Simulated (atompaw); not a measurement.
**Cutoff test, samarium, PAW (atompaw)**

| Quantity | Value |
| --- | --- |
| Element | Sm (Z = 62) |
| Generator | atompaw 4.2.0.5 |
| Type | PAW |
| Functional | LDA (PW92) |
| Relativity | scalar-relativistic |
| Frozen core | [Kr] 4d10 4f6 |
| Valence charge | 10 |
| Reference configuration | 5s2 5p6 5d0 6s0 6p0 (charge +2) |
| Partial waves | 5s (bound): rc 1.95 bohr; 6s (bound, empty): rc 3.00 bohr; 5p (bound): rc 3.00 bohr; 6p (bound, empty): rc 2.70 bohr; 5d (bound, empty): rc 3.00 bohr; 5d channel at 2.7 Ry: rc 3.00 bohr; 5f channel at 0.1 Ry: rc 3.00 bohr |
| Local potential | troulliermartins scheme with l = 4 at -0.5 Ry, radius 2.35 bohr |
| Core correction | smooth core density matched at 2.55 bohr |
| Augmentation charge | besselshape compensation charge, radius 2.90 bohr; PAW radius 3.00 bohr; waves and projectors: custom polynom gramschmidtortho |

The pseudo-atom Hamiltonian at the reference potential is diagonalised in spherical Bessel functions j_l(qr) that vanish at 20 bohr, with q² up to the cutoff. All-electron valence levels (Ry): 5s -4.1804, 6s -1.0134, 5p -2.6990, 6p -0.7110, 5d -1.0126.

Question: How do the lowest levels (Ry) of each channel move with the cutoff, and are there ghosts?

Answer:

| cutoff (Ry) | s #1 | s #2 | p #1 | p #2 | p #3 | d #1 | d #2 | f #1 | f #2 | Σ f·Δε (mRy) |
| --- | --- | --- | --- | --- | --- | --- | --- | --- | --- | --- |
| 8 | -4.1723 | -1.0131 | -2.6976 | -0.7090 | -0.3281 | -1.0090 | -0.3757 | -0.2857 | -0.1630 | 24.7 |
| 10 | -4.1792 | -1.0132 | -2.6987 | -0.7108 | -0.3293 | -1.0120 | -0.3758 | -0.2857 | -0.1630 | 4.4 |
| 12 | -4.1800 | -1.0133 | -2.6987 | -0.7114 | -0.3307 | -1.0120 | -0.3759 | -0.2857 | -0.1630 | 2.7 |
| 15 | -4.1800 | -1.0134 | -2.6989 | -1.3095 | -0.7107 | -1.0123 | -0.3762 | -0.2858 | -0.1631 | 1.3 |
| 18 | -4.1802 | -1.0134 | -2.6990 | -1.9586 | -0.7110 | -1.0125 | -0.3764 | -0.2858 | -0.1631 | 0.5 |
| 21 | -4.1803 | -1.0134 | -2.6990 | -2.2656 | -0.7110 | -1.0125 | -0.3764 | -0.2858 | -0.1631 | 0.3 |
| 25 | -4.1804 | -1.0134 | -2.6990 | -2.4064 | -0.7110 | -1.0125 | -0.3764 | -0.2858 | -0.1631 | 0.1 |
| 400 | -4.1804 | -1.0134 | -2.6990 | -2.4239 | -0.7110 | -1.0126 | -0.3764 | -0.2858 | -0.1631 | 0.0 |

Result: ghost state, extra bound levels that the all-electron valence spectrum of the same l lacks: p at -33.0 eV (a true bound ghost makes a file unfit for plane-wave use); 10 mRy is reached at 10 Ry and 1 mRy at 18 Ry.

Timing: the atompaw run behind this took 6 s of wall time on one thread (processor not recorded).
